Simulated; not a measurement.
Four-centre ligand exchange

Start structure (C2H10OSi, singlet), relaxed at PBE0-D4/def2-TZVP:

Si1  (-1.611, 0.261, 0.136)
O2  (-0.821, 1.625, 0.635)
H3  (-1.497, 0.269, -1.343)
H4  (-3.051, 0.333, 0.519)
C5  (-0.871, -1.295, 0.844)
H6  (1.553, 1.060, -0.519)
C7  (2.187, 0.358, -1.059)
H8  (-0.927, 1.890, 1.549)
H9  (-1.396, -2.173, 0.457)
H10  (0.184, -1.382, 0.574)
H11  (-0.948, -1.314, 1.934)
H12  (1.577, -0.225, -1.750)
H13  (2.678, -0.312, -0.353)
H14  (2.943, 0.905, -1.622)
(Å)

The step: CH₆OSi ([CH3][SiH2][OH]) + CH₄ → C₂H₈Si (C[SiH2]C) + H₂O; bonds formed: Si1–C7, O2–H6; bonds broken: Si1–O2, H6–C7. Computed with an electronic-structure code (basis: def2-TZVPP and def2-QZVPP); correlated methods freeze the cores. Extrapolation: Hartree–Fock as exp(−7.88 √X), correlation as X^−2.97. Energies below are by CCSD(T) at an estimated basis limit (MP2 extrapolated from triple and quadruple zeta, plus CCSD(T) − MP2 in triple zeta).

(1) What are the electronic barrier and the energy of the step, from the start structure to the end structure? (To be estimated.)

No T1 diagnostic of these runs exceeds 0.011.

## Answers

(1) The calculation gives: Barrier 303.6 kJ/mol; step energy 89.9 kJ/mol (uphill); reverse barrier, their difference, 213.8 kJ/mol. Barrier and step energy count from the start structure, the reverse barrier from the end structure.

The saddle point: One imaginary mode of 1064i cm⁻¹.
| pair | start (Å) | saddle (Å) | end (Å) |
| --- | --- | --- | --- |
| Si1–C7 | 3.98 | 2.21 | 1.87 |
| O2–H6 | 2.70 | 1.10 | 0.96 |
| Si1–O2 | 1.65 | 1.88 | 3.46 |
| H6–C7 | 1.09 | 1.52 | 4.09 |

Zero-point energy (harmonic, PBE0-D4): ZPE is 297.0 kJ/mol at the start and 290.6 kJ/mol at the saddle, so the barrier goes from 303.6 to 297.2 kJ/mol.

Labels in which every atom is bracketed show which atoms are joined, not bond orders.

For scale, one of the runs: CCSD(T)/def2-TZVPP, 275 basis functions, launched by `dft run in.yaml --threads 8 --pin off --events-out ev --progress --plain --max-ram 19148MiB`. Time: 110 s of wall clock on 8 CPU threads of an Arm Neoverse V1; the host was shared. Peak host memory: 7.6 GiB.
